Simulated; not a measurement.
## Ligand exchange: C3H7Br + SnH3Cl → C3H7Cl + SnH3Br

Gas-phase species: C3H7Br `CC(C)Br`, singlet; SnH3Cl `[Cl][SnH3]`, singlet; C3H7Cl (2-chloropropane) `CC(C)Cl`, singlet; SnH3Br `[Br][SnH3]`, singlet. The partners trade Br for Cl: C–Br and Sn–Cl bonds give way to C–Cl and Sn–Br.

Shapes, held fixed at every level: PBE0-D4/def2-TZVP. Programs: an electronic-structure code. The zero-point and thermal change to 298 K, harmonic and unscaled (PBE0-D4/def2-TZVP), is +0.5 kJ/mol.

```csv
level,kind,ΔH(298 K) (kJ/mol),less CCSD(T)/def2-TZVPP
r2SCAN-D4/def2-TZVPP,meta-GGA,-6.9,-3.5
B3LYP-D4/def2-TZVPP,global hybrid,-6.3,-2.9
BHLYP-D4/def2-TZVPP,global hybrid,-8.4,-5.0
PBE0-D4/def2-TZVPP,global hybrid,-8.6,-5.2
wB97M-V/def2-TZVPP,range-separated hybrid,-7.6,-4.2
wB97X-V/def2-TZVPP,range-separated hybrid,-7.7,-4.3
MP2/def2-SVP,perturbation theory,-11.5,-8.1
CCSD(T)/def2-TZVPP,coupled cluster or CI,-3.4,0.0
```

The highest level, CCSD(T)/def2-TZVPP, gives ΔH(298 K) = -3.4 kJ/mol; the levels span -11.5 to -3.4. That is about zero within the method's error. The column of differences is taken from that level and isn't an error. No measured value is set beside it here. For atoms past krypton def2 sets carry core potentials with scalar relativity. Relativity is left out for Br. Outer-core shells of Br, Sn are correlated, in sets that cover them unevenly.

Cost: 36 timed runs behind this (inputs of 5 to 11 atoms) needed 0.65 s to 6.8 min of wall time each (median 5.1 s), on 2 to 4 threads of Arm Neoverse V1 (where recorded). Among them: PBE0-D4/def2-TZVPP single point (4 runs), 1.1 to 4.1 s each; CCSD(T)/def2-TZVPP single point (4 runs), 5.5 s to 6.8 min each. The times give a sense of scale, and aren't a controlled comparison. Some hosts were shared, and the program was a development build.
